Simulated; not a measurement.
Molecular dynamics of C$_{2}$H$_{9}$FSi

Input file:

```yaml
crystal:
  periodic: [false, false, false]
  atoms:
    - { symbol: Si, position_ang: [-0.4968, 0.3312, 1.385] }
    - { symbol: C, position_ang: [0.7055, 0.1566, -0.4193] }
    - { symbol: C, position_ang: [0.1139, -0.9946, -1.2197] }
    - { symbol: H, position_ang: [0.0876, 1.2746, 2.3204] }
    - { symbol: H, position_ang: [-1.9086, 0.0878, 1.1472] }
    - { symbol: H, position_ang: [-0.0282, -0.9817, 1.901] }
    - { symbol: H, position_ang: [-0.1347, 1.2416, -0.1731] }
    - { symbol: F, position_ang: [-0.8998, 2.0049, 0.3596] }
    - { symbol: H, position_ang: [1.0774, 0.9121, -1.1314] }
    - { symbol: H, position_ang: [1.6027, -0.1623, 0.106] }
    - { symbol: H, position_ang: [-0.1549, -1.8226, -0.5677] }
    - { symbol: H, position_ang: [-0.7848, -0.6781, -1.7461] }
    - { symbol: H, position_ang: [0.8208, -1.3694, -1.9618] }
magnetization:
  spin_polarized: true
basis:
  gaussian: { orbitals: "6-31G" }
hamiltonian:
  xc: b3lyp
  dispersion: d4
md:
  timestep: 0.5
  n_steps: 150
  ensemble: nve
  temperature: 300.0
  initial_velocities: maxwell_boltzmann
  seed: 227967
```

Command:

```bash
$ dft run input.yaml --threads 1 --pin off --max-ram 2048MiB --backend cpu --events-out ev --progress --plain --runs-dir out
```

It starts from a rough guess of a transition structure, not a stationary point.

Output, in part (step lines, the closing report, with atoms numbered from 0):

```
md step     0: t =     0.00 fs  T =   300.0 K  F+E_penalty+E_count = -12811.70249752 eV  E_kin = 0.426558 eV  conserved = -12811.27593952 eV  (26 SCF iters)
[... lines left out ...]
Total energy: -12812.79297296 eV, -470.8614569333 hartree
Atom 0 at    -0.255796    -0.276345     1.727744 Å, force     1.012335    -0.316132    -2.354814 eV/Å
Atom 1 at     0.856152    -0.288313    -0.157867 Å, force    -1.259135     0.195784     1.533923 eV/Å
Atom 2 at     0.083507    -1.011055    -1.296658 Å, force     0.710006    -0.222028     0.926324 eV/Å
Atom 3 at     0.060731     0.771026     2.724991 Å, force     0.188135     0.341650     0.187931 eV/Å
Atom 4 at    -1.729263    -0.310742     1.508359 Å, force    -0.248827     0.094562    -0.084344 eV/Å
Atom 5 at     0.142242    -1.626361     2.263445 Å, force    -0.046440     0.027862     0.209264 eV/Å
Atom 6 at    -1.689355     3.753892     0.279695 Å, force     0.033919    -0.059596    -0.038065 eV/Å
Atom 7 at    -1.276054     3.188720    -0.363789 Å, force    -0.000911    -0.033530     0.090994 eV/Å
Atom 8 at     1.304942     0.673114    -0.467614 Å, force    -0.468198    -0.207940     0.410958 eV/Å
Atom 9 at     1.633217    -0.951389     0.217816 Å, force     0.520297     0.053003    -0.256289 eV/Å
Atom 10 at     0.266277    -2.071149    -1.137406 Å, force    -0.335757    -0.452952    -0.144177 eV/Å
Atom 11 at    -0.984957    -0.849215    -1.354900 Å, force    -0.329673     0.299240     0.155557 eV/Å
Atom 12 at     0.517120    -0.774388    -2.253427 Å, force     0.224248     0.280077    -0.637262 eV/Å
Dipole moment:    -0.125223     0.313139     0.167626 e Å
```

The steps, from the saved trajectory:

```json
{"time (fs)": "0.0", "T (K)": "300", "potential energy less start (eV)": "0.000", "conserved less start (meV/atom)": "0.00"}
{"time (fs)": "2.5", "T (K)": "231", "potential energy less start (eV)": "0.099", "conserved less start (meV/atom)": "0.13"}
{"time (fs)": "5.0", "T (K)": "214", "potential energy less start (eV)": "0.123", "conserved less start (meV/atom)": "0.08"}
{"time (fs)": "7.5", "T (K)": "214", "potential energy less start (eV)": "0.124", "conserved less start (meV/atom)": "0.17"}
{"time (fs)": "10.0", "T (K)": "405", "potential energy less start (eV)": "-0.149", "conserved less start (meV/atom)": "0.00"}
{"time (fs)": "12.5", "T (K)": "443", "potential energy less start (eV)": "-0.202", "conserved less start (meV/atom)": "0.08"}
{"time (fs)": "15.0", "T (K)": "421", "potential energy less start (eV)": "-0.170", "conserved less start (meV/atom)": "0.12"}
{"time (fs)": "17.5", "T (K)": "478", "potential energy less start (eV)": "-0.252", "conserved less start (meV/atom)": "0.07"}
{"time (fs)": "20.0", "T (K)": "571", "potential energy less start (eV)": "-0.383", "conserved less start (meV/atom)": "0.11"}
{"time (fs)": "22.5", "T (K)": "721", "potential energy less start (eV)": "-0.598", "conserved less start (meV/atom)": "0.09"}
{"time (fs)": "25.0", "T (K)": "875", "potential energy less start (eV)": "-0.816", "conserved less start (meV/atom)": "0.10"}
{"time (fs)": "27.5", "T (K)": "1075", "potential energy less start (eV)": "-1.101", "conserved less start (meV/atom)": "0.02"}
{"time (fs)": "30.0", "T (K)": "1138", "potential energy less start (eV)": "-1.190", "conserved less start (meV/atom)": "0.13"}
{"time (fs)": "32.5", "T (K)": "1251", "potential energy less start (eV)": "-1.351", "conserved less start (meV/atom)": "0.02"}
{"time (fs)": "35.0", "T (K)": "1228", "potential energy less start (eV)": "-1.318", "conserved less start (meV/atom)": "0.09"}
{"time (fs)": "37.5", "T (K)": "1199", "potential energy less start (eV)": "-1.277", "conserved less start (meV/atom)": "0.07"}
{"time (fs)": "40.0", "T (K)": "1144", "potential energy less start (eV)": "-1.198", "conserved less start (meV/atom)": "0.11"}
{"time (fs)": "42.5", "T (K)": "1129", "potential energy less start (eV)": "-1.179", "conserved less start (meV/atom)": "0.01"}
{"time (fs)": "45.0", "T (K)": "1012", "potential energy less start (eV)": "-1.011", "conserved less start (meV/atom)": "0.16"}
{"time (fs)": "47.5", "T (K)": "1076", "potential energy less start (eV)": "-1.102", "conserved less start (meV/atom)": "0.10"}
{"time (fs)": "50.0", "T (K)": "1231", "potential energy less start (eV)": "-1.323", "conserved less start (meV/atom)": "0.07"}
{"time (fs)": "52.5", "T (K)": "1326", "potential energy less start (eV)": "-1.459", "conserved less start (meV/atom)": "0.04"}
{"time (fs)": "55.0", "T (K)": "1305", "potential energy less start (eV)": "-1.427", "conserved less start (meV/atom)": "0.12"}
{"time (fs)": "57.5", "T (K)": "1326", "potential energy less start (eV)": "-1.457", "conserved less start (meV/atom)": "0.08"}
{"time (fs)": "60.0", "T (K)": "1347", "potential energy less start (eV)": "-1.488", "conserved less start (meV/atom)": "0.06"}
{"time (fs)": "62.5", "T (K)": "1325", "potential energy less start (eV)": "-1.456", "conserved less start (meV/atom)": "0.14"}
{"time (fs)": "65.0", "T (K)": "1358", "potential energy less start (eV)": "-1.505", "conserved less start (meV/atom)": "-0.01"}
{"time (fs)": "67.5", "T (K)": "1180", "potential energy less start (eV)": "-1.250", "conserved less start (meV/atom)": "0.13"}
{"time (fs)": "70.0", "T (K)": "1076", "potential energy less start (eV)": "-1.102", "conserved less start (meV/atom)": "0.08"}
{"time (fs)": "72.5", "T (K)": "1010", "potential energy less start (eV)": "-1.007", "conserved less start (meV/atom)": "0.15"}
{"time (fs)": "75.0", "T (K)": "1067", "potential energy less start (eV)": "-1.090", "conserved less start (meV/atom)": "-0.02"}
```

The run went to its last step. The conserved energy stayed within 0.19 meV per atom of its start (net change -0.015 meV per atom), so the integration is sound. The system heated up, since it started high on the potential surface and ran downhill. A run of 0.075 ps of so small a system gives no equilibrium averages. The orbitals stay closed-shell, which can raise the energy where a bond breaks towards radicals; this wasn't checked here. Limits of this set-up: no polarisation functions.

The step under study would form Si1–F8, C2–H7 and break Si1–C2, H7–F8. These pairs go: Si1–F8 2.00 → 4.17 Å, C2–H7 1.39 → 4.80 Å, Si1–C2 2.18 → 2.19 Å, H7–F8 1.20 → 0.95 Å. In the last frame they stand as before the step (other bonds may differ from the relaxed reactants and products). It ends as C2H8Si + FH. Pairs count as bonded within 1.25 times the sum of covalent radii (0.12 Å more for H–H).

Last frame:

```xyz
13
Properties=species:S:1:pos:R:3
Si -0.256 -0.276 1.728
C 0.856 -0.288 -0.158
C 0.084 -1.011 -1.297
H 0.061 0.771 2.725
H -1.729 -0.311 1.508
H 0.142 -1.626 2.263
H -1.689 3.754 0.280
F -1.276 3.189 -0.364
H 1.305 0.673 -0.468
H 1.633 -0.951 0.218
H 0.266 -2.071 -1.137
H -0.985 -0.849 -1.355
H 0.517 -0.774 -2.253
```

Time of the run: 12 min on 1 thread of Arm Neoverse V1 (shared host), peak memory 0.18 GiB.
